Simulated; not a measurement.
The numbers below are computed, except where a source is named.
All-electron atom: Rn10+ in [Xe] 4f14 5d8 (the NIST ground configuration).

Code: a radial shooting solver on a logarithmic mesh with Libxc functionals. Model: scalar-relativistic Kohn-Sham, LB94 model potential, spin-polarised, spherical densities, finite nucleus; open shells are filled with parallel spins first (spin-orbit coupling, left out, can overturn this in heavy ions); Fermi nuclear charge, rms radius 5.6915 fm.

Energy parts (hartree):
kinetic: 27018.5442
electron-nucleus: -58640.1148
Hartree: 8515.1943
(The LB94 potential has no energy functional, so no total or exchange-correlation energy is given.)

Orbitals (lengths in bohr, moments of r in powers of bohr; r(90%) holds 90 % of the orbital's charge):
| orbital | occ. | eigenvalue (hartree) | r(90%) | <1/r> |
|---|---|---|---|---|
| 1s down | 1 | -3639.232 | 0.0276 | 109.4 |
| 1s up | 1 | -3639.232 | 0.0276 | 109.4 |
| 2s up | 1 | -668.4635 | 0.0984 | 25.73 |
| 2s down | 1 | -668.4597 | 0.0984 | 25.73 |
| 2p up | 3 | -568.2060 | 0.0946 | 22.22 |
| 2p down | 3 | -568.2034 | 0.0946 | 22.22 |
| 3s up | 1 | -168.7895 | 0.239 | 9.521 |
| 3s down | 1 | -168.7853 | 0.239 | 9.521 |
| 3p up | 3 | -140.4266 | 0.248 | 8.519 |
| 3p down | 3 | -140.4222 | 0.248 | 8.519 |
| 3d up | 5 | -113.1551 | 0.232 | 7.966 |
| 3d down | 5 | -113.1471 | 0.232 | 7.966 |
| 4s up | 1 | -44.81296 | 0.510 | 4.117 |
| 4s down | 1 | -44.80168 | 0.510 | 4.116 |
| 4p up | 3 | -35.55438 | 0.551 | 3.675 |
| 4p down | 3 | -35.54578 | 0.551 | 3.674 |
| 4d up | 5 | -25.33419 | 0.590 | 3.321 |
| 4d down | 5 | -25.32804 | 0.590 | 3.320 |
| 4f up | 7 | -14.18529 | 0.632 | 2.969 |
| 4f down | 7 | -14.18176 | 0.632 | 2.968 |
| 5s up | 1 | -13.31446 | 1.07 | 1.825 |
| 5s down | 1 | -13.31066 | 1.07 | 1.830 |
| 5p up | 3 | -10.52221 | 1.21 | 1.582 |
| 5p down | 3 | -10.50686 | 1.21 | 1.587 |
| 5d up | 5 | -7.38479 | 1.46 | 1.301 |
| 5d down | 3 | -7.35686 | 1.45 | 1.306 |

The highest occupied level is 5d down at -200.19 eV. Summed over all electrons, <r^2> = 21.64 bohr^2, which gives a Langevin (diamagnetic) susceptibility term of -17.1 x 10^-6 cm^3/mol. Spin moment in Bohr magnetons: 2. The electron density at the nucleus is 4.097e+06 e/bohr^3 (large components only).

Cost: the run behind this needed 0.42 s on one thread (processor not recorded).
